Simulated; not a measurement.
Reactions of C₂H₈FNSi, SMILES `C[SiH2]NCF`.

Computed with an electronic-structure code on PBE0-D4/def2-TZVP structures; ΔE is electronic, products minus reactants. CBS: MP2 limit from def2 TZ/QZ plus the TZ coupled-cluster correction, frozen cores. This one scheme is used for every species. For Ge, Ti outer-core shells are correlated without core-valence functions, which leaves a few kJ/mol of doubt a bond. Scalar relativity is left out up to krypton. Each species was taken in one conformer, which may not be the lowest.

```json
{"reaction": "`C[SiH2]NCF` + `C[O][Ge][OH]` → `C[O][Ge][O]C` + `FCN[SiH3]`", "CCSD(T)/CBS(def2) (kcal/mol)": "24.8"}
{"reaction": "`C[SiH2]NCF` + `CCS` → `C[SiH2]C(C)S` + `NCF`", "CCSD(T)/CBS(def2) (kcal/mol)": "?"}
{"reaction": "`C[SiH2]NCF` + `[SH][Ti]([Cl])([Cl])[Cl]` → `C[SiH2][S][Ti]([Cl])([Cl])[Cl]` + `NCF`", "CCSD(T)/CBS(def2) (kcal/mol)": "-9.7"}
{"reaction": "`C[SiH2]NCF` + NH₃ → `C[SiH2]N` + `NCF`", "CCSD(T)/CBS(def2) (kcal/mol)": "?"}
{"reaction": "`C[SiH2]NCF` + `C#CCO` → `C#CCOCF` + `C[SiH2]N`", "CCSD(T)/CBS(def2) (kcal/mol)": "0.6"}
{"reaction": "`C[SiH2]NCF` + HCl → `C[SiH2]Cl` + `NCF`", "CCSD(T)/CBS(def2) (kcal/mol)": "-13.5"}
{"reaction": "`C[SiH2]NCF` + `N[SiH2]F` → `FCN[SiH2]F` + `C[SiH2]N`", "CCSD(T)/CBS(def2) (kcal/mol)": "1.8"}
{"reaction": "`C[SiH2]NCF` + `O[Si]Cl` → `CO[Si]Cl` + `FCN[SiH3]`", "CCSD(T)/CBS(def2) (kcal/mol)": "23.5"}
{"reaction": "`C[SiH2]NCF` + `N[SiH2]F` → `C[SiH2]N[SiH2]F` + `NCF`", "CCSD(T)/CBS(def2) (kcal/mol)": "?"}
{"reaction": "`C[SiH2]NCF` + `N=CF` → `C[SiH2]/N=C/F` + `NCF`", "CCSD(T)/CBS(def2) (kcal/mol)": "-2.2"}
```

(1) Fill in the missing values. (Estimate.)

Largest T1 diagnostic: 0.026, for `[SH][Ti]([Cl])([Cl])[Cl]`, so its coupled-cluster energy is less sure.

## Answers

(1) The calculation gave: `C[SiH2]NCF` + `CCS` → `C[SiH2]C(C)S` + `NCF`: +12.1 kcal/mol; `C[SiH2]NCF` + NH₃ → `C[SiH2]N` + `NCF`: +0.1 kcal/mol; `C[SiH2]NCF` + `N[SiH2]F` → `C[SiH2]N[SiH2]F` + `NCF`: -3.3 kcal/mol.

Wall-clock times of runs on species here (2 to 15 atoms): PBE0-D4/def2-TZVP relaxation (22 runs), 0.65 to 48 s each on 2 to 4 threads, plus one NVIDIA H100 GPU for 2 of the runs; PBE0-D4/def2-TZVP vibrational analysis (16 runs), 1.5 s to 3.7 min each on 2 to 4 threads, plus one NVIDIA H100 GPU for one of the runs. They ran on various AMD EPYC, Arm Neoverse and Intel Xeon processors (where recorded). Some hosts and some GPUs were shared with other jobs. The program was a development build.
